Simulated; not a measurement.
The numbers below are computed, except where a source is named.
Species: the rutherfordium ion Rf+. Configuration: [Rn] 5f14 6d1 7s2 (the NIST ground configuration). Level of theory: Dirac Kohn-Sham, PBEsol, spin-unpolarised, spherical densities, point nucleus; open shells fill j = l - 1/2 first (a radial shooting solver on a logarithmic mesh with Libxc functionals).

Normalised radial functions P(r) = r R(r) (large component), r in bohr:

```
   r/bohr * 6p1/2, o 7s1/2, + 6d5/2 (the largest magnitude, 1.06, reaches the edge; | marks zero, & curves that meet)
 0.002839                             +&
 0.003332                             +o*
  0.00391                             +o*
 0.004588                             +o*
 0.005384                             +o *
 0.006319                             +o *
 0.007415                             +o *
 0.008701                             +o  *
  0.01029                             &   *
  0.01208                             &    *
  0.01418                             &    *
  0.01663                            o+    *
  0.01952                            o|+   *
  0.02291                           o |+   *
  0.02688                           o |+  *
  0.03155                           o |+ *
  0.03702                           o | &
  0.04344                            &| +
  0.05098                          *  o  +
  0.05983                        *    |o +
  0.07021                      *      | o +
  0.08305                      *      |  &
  0.09746                       *     |  &
   0.1144                          *  | &
   0.1342                             & *
   0.1575                           & |      *
   0.1848                         &   |         *
   0.2169                        +o   |         *
   0.2545                         + o |     *
   0.2987                          +* |o
   0.3505                    *        +   o
   0.4114               *             |   +o
   0.4827               *             |    o+
   0.5665                      *      |o     +
   0.6701                          o  |   * +
   0.7864                      o      | +            *
   0.9229                     o     + |                      *
    1.083                     +o      |                          *
    1.271                 +         o |                         *
    1.491              +              |   o                *
     1.75            +                |        o      *
    2.054            +                |         *   o
     2.41             +               |     *          o
    2.828               +             |  *             o
    3.319                 +           |*             o
    3.895                    +        *           o
    4.608                       +     *       o
    5.407                         +   *    o
    6.345                           + * o
    7.446                            +*o
    8.738                             &
    10.25                             &
    12.03                             &
```

6p1/2: eigenvalue -57.681 eV, 4 radial nodes at r = 0.0418, 0.126, 0.289, 0.634 bohr, <r> = 1.26 bohr, 90 % of the charge inside 1.81 bohr. 7s1/2: eigenvalue -12.459 eV, 6 radial nodes at r = 0.0120, 0.0514, 0.133, 0.288, 0.597, 1.36 bohr, <r> = 3.02 bohr, 90 % of the charge inside 4.37 bohr. 6d5/2 (empty): eigenvalue -8.870 eV, 3 radial nodes at r = 0.134, 0.346, 0.854 bohr, <r> = 2.53 bohr, 90 % of the charge inside 3.94 bohr.

The run behind this took 0.22 s (wall time) on one thread (processor not recorded).
